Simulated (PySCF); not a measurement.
Molecule: SMILES [GeH3][CH2][GeH3], CH8Ge2.

Bonds (- single, = double, # triple, : aromatic): Ge1-C2, C2-Ge3. Ge1 carries H4, H5, H6; C2 carries H7, H8; Ge3 carries H9, H10, H11.

Frames of a GFN2-xTB Langevin trajectory at 600 K; GIAO PBE0/pcSseg-1 shieldings in PySCF 2.14, gas phase, non-relativistic; equivalent atoms averaged within each frame.

Scale: ⁷³Ge (σ = 1330.96 ppm) against GeMe4; ¹³C (σ = 186.93 ppm) and ¹H (σ = 31.72 ppm) against TMS (reference shieldings calculated alike). The references are static minima.

Q: How do the shifts (ppm) fluctuate along the trajectory?

A: 
```csv
time (fs),Ge1/Ge3,C2,H4/H5/H6/H9/H10/H11,H7/H8
optimised geometry,-225,-15.7,3.60,0.05
250,-207,-9.9,3.83,0.22
425,-227,-13.7,3.95,0.16
625,-219,-1.9,4.71,2.19
800,-211,-15.1,4.59,0.52
1000,-201,-15.6,4.77,-0.47
mean of frames,-213,-11.2,4.37,0.52
standard deviation,10,5.7,0.44,1.00
```

5 frames give an uncertainty of the mean of about the standard deviation over 2.2 at best, since frames this close in time may not be independent; classical motion lacks zero-point vibration, and the reference would need the same averaging.

Cost: 6 timed runs behind this (PBE0/pcSseg-1 NMR shielding; inputs of 11 atoms) took 11 to 31 s of wall time each (median 22 s), on one thread of Arm Neoverse N1 (where recorded). Some hosts were shared, so the times are rough.
